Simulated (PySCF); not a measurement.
**Cm⁶⁶⁺: ionisation energy**

Cm⁶⁶⁺ [Ar] 3d10 4s2 → Cm⁶⁷⁺ [Ar] 3d10 4s1 [4s1/2^1, M_J = 1/2], as a difference of total energies. All numbers are calculated (PySCF 2.14, the two-component X2C-1e Hamiltonian, in an uncontracted even-tempered set (15 s from 13 bohr⁻², ratio 2.8; 14 p from 17 bohr⁻², ratio 2.8; 8 d from 29 bohr⁻², ratio 2.8; 4 f from 65 bohr⁻², ratio 3)). Correlated levels: [Ne] frozen; the 76 highest virtual spinors dropped. "Screened" scales the spin-orbit matrix elements by Boettger's factors to mimic the two-electron term; Breit and QED terms are absent.

| method | ionisation energy (eV) |
| --- | --- |
| GHF (spin-free) | 5087.1 |
| GMP2 (spin-free) | 5089.8 |
| GHF (screened spin-orbit) | 5085.4 |
| GMP2 (screened spin-orbit) | 5088.4 |

How much does correlation contribute at GMP2 (screened spin-orbit)?

5088.4 − (5085.4) = 3.0 eV, measured against GHF (screened spin-orbit).

Breit and QED terms and the two-electron picture change are absent.

For comparison: 5110 ± 40 eV (theoretical estimate listed by NIST; NIST Atomic Spectra Database, ionization energies).
